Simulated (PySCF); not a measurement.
Species: C6H8O2Si.
Numbering: `[CH3:1][SiH2:2][CH:3]1[C:4](=[O:5])[CH:6]=[CH:7][C:8]1=[O:9]`

Probes without a nucleus sit at each ring's centroid and 1 Å off its mean plane on both sides; NICS is minus the shielding there, NICSzz its component along the normal. Level: GIAO PBE0/pcSseg-1 (PySCF, non-relativistic, gas phase) on the GFN2-xTB geometry, one conformer.

Ring bond lengths (Å), with Mayer bond orders in brackets: C3–C4 1.493 (0.97), C4–C6 1.487 (1.01), C6–C7 1.333 (1.70), C7–C8 1.488 (1.01), C8–C3 1.493 (0.97).

**Question.** Give the NICS values of each ring in ppm.

**Answer.** 
```json
{"ring": "C3–C4–C6–C7–C8", "type": "5-membered carbocycle; formal bonds 1 double, 4 single", "NICS(0)": "6.3", "NICS(1), two faces": "-2.4 / -2.0", "NICS(1)zz, two faces": "-4.9 / -2.2", "rms pucker (Å)": "0.06", "centre to ring atoms, mean (Å)": "1.24"}
```

**Question.** What can be read from them?

**Answer.** 
- C3–C4–C6–C7–C8: mean NICS(1)zz -3.6 ppm, shielded. C3 has four or more neighbours, and the NICS criterion for π rings isn't applied. NICS(0) lies 8 ppm above the mean NICS(1).

**Question.** What is the mean of the two in-plane components of NICS at the first NICS(1) probe listed for ring C3–C4–C6–C7–C8, 1 Å off the ring?

**Answer.** The isotropic value is a third of the trace: (3 × -2.4 − (-4.9))/2 = -1.1 ppm.

The values belong to the conformer `[CH3:1][SiH2:2][CH:3]1[C:4](=[O:5])[CH:6]=[CH:7][C:8]1=[O:9]`: C1–Si2–C3–C4 65°.

Run time: the PBE0/pcSseg-1 NMR shielding run behind this (17 atoms in its input) needed 45 s of wall time on one thread of AMD EPYC 7B13, with a peak memory of 0.93 GiB. The host was shared, so the time is rough.
